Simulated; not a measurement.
Highest harmonic wavenumber: PBE against PBE0 for 6 period-3 main-group species (cm⁻¹; each level at its own relaxed geometries; where no basis is named, def2-TZVPD; DFT functionals carry a dispersion term only where D3 is named).

```
species                               quantity   PBE
--------------------------------  ------------  ----
[F3S]−, singlet                   highest mode   679
[AlF4]−, singlet                  highest mode   748
[tetrachloroaluminate]−, singlet  highest mode   476
[SiF5]−, singlet                  highest mode   830
[F3OSi]−, singlet                 highest mode  1153
[Cl3OSi]−, singlet                highest mode  1137
```

Problem. In which direction, and by how much, should these PBE values differ from PBE0?

Solution. Over these rows PBE lies above PBE0 in 0 and below it in 6. Mean signed difference -48.6 cm⁻¹ (median -53.2), mean absolute 48.6 cm⁻¹. Range: -74 ([F3S]−, singlet) to -18 ([tetrachloroaluminate]−, singlet); nearest: [tetrachloroaluminate]−, singlet.

```tsv
species	quantity	PBE	PBE0	PBE − PBE0
[F3S]−, singlet	highest mode	679	754	-74
[AlF4]−, singlet	highest mode	748	783	-36
[tetrachloroaluminate]−, singlet	highest mode	476	493	-18
[SiF5]−, singlet	highest mode	830	879	-49
[F3OSi]−, singlet	highest mode	1153	1210	-57
[Cl3OSi]−, singlet	highest mode	1137	1195	-58
```

Modes are matched by rank, not by symmetry. PBE0 is itself an approximate functional, so these are differences between two approximations. How the rows were picked: each rests on the lowest structure that PBE0 found for a species, here main-group singlets alone with hydrogen on one element at most, and only if it has the bonds drawn (isomer and cluster sets apart). 6 such values of this class stand on points that pass the checks (modes over 15 cm⁻¹, clear bonding, no singlet with degenerate open orbitals and, where defined, T1 under 0.022 for singlets or 0.03 for open shells and <S²> within 0.1 of the pure value); species with a large T1 in CCSD(T) are not taken. For 6 of them PBE reaches like points (same bonds, angles within 12°, torsions within 30°, angle sums at three-coordinate atoms within 8°) that pass too. All of them are shown. Differences are taken before rounding.
